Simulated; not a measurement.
The numbers below are computed, except where a source is named.
The arsenic ion As3+, configuration [Ne] 3s2 3p4 3d10 4s2 4f2 (not the ground configuration). Code: a radial shooting solver on a logarithmic mesh with Libxc functionals. Model: scalar-relativistic Kohn-Sham, r2SCAN, spin-polarised, spherical densities, finite nucleus; open shells are filled with parallel spins first; meta-GGA in the generalised Kohn-Sham scheme; Fermi nuclear charge, rms radius 4.0968 fm.

Unscreened Slater integrals over Kohn-Sham orbitals (eV). They are taken over the spin-up orbitals. Empty in this configuration: 4p.

\begin{tabular}{lr}
integral & value \\ \hline
F0(4f,4f) & 6.8776 \\
F2(4f,4f) & 3.6411 \\
F4(4f,4f) & 2.3790 \\
F6(4f,4f) & 1.7421 \\
F0(4f,4s) & 8.6221 \\
G3(4f,4s) & 1.4158 \\
F0(4f,3d) & 8.8639 \\
F2(4f,3d) & 0.73063 \\
F4(4f,3d) & 0.20196 \\
G1(4f,3d) & 0.21394 \\
G3(4f,3d) & 0.12123 \\
G5(4f,3d) & 0.082649 \\
F0(4f,3p) & 8.8683 \\
F2(4f,3p) & 0.67598 \\
G2(4f,3p) & 0.10725 \\
G4(4f,3p) & 0.069019 \\
F0(4f,4p) & 8.5120 \\
F2(4f,4p) & 3.1713 \\
G2(4f,4p) & 2.2187 \\
G4(4f,4p) & 1.4725 \\
F0(4s,4s) & 15.741 \\
F0(4s,3d) & 19.856 \\
G2(4s,3d) & 1.8590 \\
F0(4s,3p) & 19.935 \\
G1(4s,3p) & 1.5264 \\
F0(4s,4p) & 14.836 \\
G1(4s,4p) & 10.070 \\
F0(3d,3d) & 40.256 \\
F2(3d,3d) & 19.447 \\
F4(3d,3d) & 12.273 \\
F0(3d,3p) & 40.446 \\
F2(3d,3p) & 19.568 \\
G1(3d,3p) & 23.618 \\
G3(3d,3p) & 14.710 \\
F0(3d,4p) & 18.069 \\
F2(3d,4p) & 4.2810 \\
G1(3d,4p) & 1.4648 \\
G3(3d,4p) & 1.3792 \\
F0(3p,3p) & 41.030 \\
F2(3p,3p) & 20.663 \\
F0(3p,4p) & 18.131 \\
F2(3p,4p) & 4.1409 \\
G0(3p,4p) & 1.0615 \\
G2(3p,4p) & 1.2548 \\
F0(4p,4p) & 14.093 \\
F2(4p,4p) & 7.5125 \\
\end{tabular}

Derived for the open shells (J is the average intra-shell exchange parameter used in DFT+U). 3p: J = F2/5 = 4.133 eV; in LS coupling 1D lies 6 F2/25 = 4.959 eV above 3P. 4f: F4/F2 = 0.653, F6/F2 = 0.478, J = (286 F2 + 195 F4 + 250 F6)/6435 = 0.3016 eV.

Cost: the calculation behind this needed 0.17 s of wall time on one thread (processor not recorded).
